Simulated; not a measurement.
Reactions of AlBr2F, SMILES `[F][Al]([Br])[Br]`.

Calculated with an electronic-structure code (gas phase, PBE0-D4/def2-TZVP geometries, no zero-point term in ΔE). CCSD(T)/CBS is the MP2 limit (def2-TZVPP, def2-QZVPP) plus CCSD(T) − MP2 in def2-TZVPP, frozen cores. Elements past krypton have def2 core potentials. For Br, Hf, Sn outer-core shells are correlated without core-valence functions, which leaves a few kJ/mol of doubt a bond. Scalar relativity is left out up to krypton. One conformer a species, not always the lowest.

| reaction | HF/CBS(def2) (eV) |
| --- | --- |
| `[F][Al]([Br])[Br]` + `C[O][SnH]([OH])[Cl]` → `[F][Al]([Cl])[Br]` + `C[O][SnH]([OH])[Br]` | -0.14 |
| `[F][Al]([Br])[Br]` + `OCN[SiH2]S` → `[SH][Al]([Br])[Br]` + `OCN[SiH2]F` | -0.36 |
| `[F][Al]([Br])[Br]` + `C[N](C)[Hf]([Cl])([N](C)C)[N](C)C` → `[Cl][Al]([Br])[Br]` + `C[N](C)[Hf]([F])([N](C)C)[N](C)C` | 0.26 |
| `[F][Al]([Br])[Br]` + `OB(F)Br` → `[OH][Al]([Br])[Br]` + `FB(F)Br` | 0.39 |
| `[F][Al]([Br])[Br]` + `FC(F)(Cl)Br` → `[Br][Al]([Br])[Br]` + `FC(F)(F)Cl` | -0.45 |
| `[F][Al]([Br])[Br]` + `C[CH2][Zn][F]` → `C[CH2][Al]([F])[Br]` + `[F][Zn][Br]` | -0.32 |

(1) Give the CCSD(T)/CBS values in the same order. (Estimate.)

Largest T1 diagnostic: 0.015, for `C[CH2][Zn][F]`.

Answers

(1) The program gave: -0.15, -0.25, 0.27, 0.41, -0.15, -0.03 eV.

Wall times of runs on species here (3 to 29 atoms): PBE0-D4/def2-TZVPP single point (19 runs), 1.1 to 7.5 s each on 2 to 11 threads, plus one NVIDIA H100 GPU for 2 of the runs; PBE0-D4/def2-TZVP vibrational analysis (14 runs), 23 s to 5 min each on 2 to 4 threads. They ran on various AMD EPYC, Arm Neoverse and Intel Xeon processors (where recorded). Some hosts were shared, so the times are rough. The program was a development build.
